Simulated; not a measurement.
`[NH2][Zn][AlH][Cl]` + CH₃NH₂ → `C[NH][AlH][Cl]` + `[NH2][ZnH]` at 400 K and 1 bar (cleavage of the Al–Zn bond).

Isolated molecules relaxed with PBE0-D4/def2-TZVP; ΔE leaves out vibrations. CCSD(T)/CBS adds triple-zeta CCSD(T) − MP2 to the extrapolated MP2 energy (def2 sets, frozen cores). Scalar relativity is left out up to krypton. Each species was taken in one conformer, which may not be the lowest.

```tsv
species	CCSD(T)/CBS energy (Eh)	H − E (kJ/mol)	S (J/(mol·K))
`[NH2][Zn][AlH][Cl]`	-2536.75835	120.4	406.9
CH₃NH₂	-95.75281	185.4	256.0
`C[NH][AlH][Cl]`	-797.65353	194.4	357.1
`[NH2][ZnH]`	-1834.88092	99.5	279.2
```

H − E and S are ideal-gas, rigid-rotor, harmonic terms from PBE0-D4/def2-TZVP, for one conformer and one mirror image of each species. 1 Eh = 2625.50 kJ/mol, R = 8.31446 J/(mol·K).

Problem. By hand: ΔE, ΔH, ΔS and ΔG.

Solution. ΔE = (-797.65353) + (-1834.88092) − (-2536.75835) − (-95.75281) = -0.02329 Eh = -61.1 kJ/mol. Δ(H − E) = 194.4 + 99.5 − 120.4 − 185.4 = -11.9, so ΔH = -73.0 kJ/mol. ΔS = 357.1 + 279.2 − 406.9 − 256.0 = -26.6 J/(mol·K). ΔG = -73.0 − 400 × (-26.6)/1000 = -62.4 kJ/mol.

Problem. By hand: the equilibrium constant, and the temperature at which ΔG would vanish if ΔH and ΔS stayed fixed.

Solution. log₁₀ K = −ΔG/(RT ln 10) = 8.1. ΔG = 0 at ΔH/ΔS = 2744 K, far beyond where these terms or the molecules hold.

ΔH outweighs TΔS. A doubt of 5 kJ/mol in ΔE shifts log₁₀ K by 0.7 here. Other conformers and mirror images would add mixing entropy, several J/(mol·K) or more a flexible species. These are equilibria of isolated gas molecules and say nothing of rates. Largest T1 diagnostic: 0.016 (customary marks: 0.02 for closed shells, 0.045 for open ones).

Wall times of runs on species here (5 to 9 atoms): PBE0-D4/def2-TZVP relaxation (4 runs), 4.4 s to 1.9 min each; PBE0-D4/def2-TZVP vibrational analysis (4 runs), 24 s to 4.2 min each. They ran on 2 threads of Arm Neoverse V2 (where recorded). Some hosts were shared, so the times are rough. The program was a development build.
